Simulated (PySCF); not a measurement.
# MCl for M along the halogens

PBE with double-zeta basis sets in PySCF, for the lowest determinant that a PBE0 search found; no spin–orbit coupling. De refers to high-spin ground-configuration atoms. A positive dipole means M(−)Cl(+).

```csv
M,basis,state (unpaired electrons),Re (Å),ωe (cm⁻¹),De (eV),μ (D)
F,x2c-SVPall,singlet (closed shell),1.674,738,2.96,1.09
Cl,cc-pV(D+d)Z,singlet (closed shell),2.023,523,2.68,n/a
Br,cc-pVDZ-PP/cc-pV(D+d)Z,singlet (closed shell),2.182,416,2.52,-0.65
I,def2-SVP,singlet (closed shell),2.384,362,2.46,-1.31
At,def2-SVP,singlet (closed shell),2.486,335,2.41,-1.92
```

The shortest bond is that of ClF (1.674 Å), the longest that of AtCl (2.486 Å).

The rows differ in basis set, which adds steps of its own.

Down a group the atoms grow and get heavier, so bonds lengthen and wavenumbers fall; this series shows no clear exception.

These are scalar-relativistic numbers at best; spin–orbit coupling would shift them, the dissociation energy most.
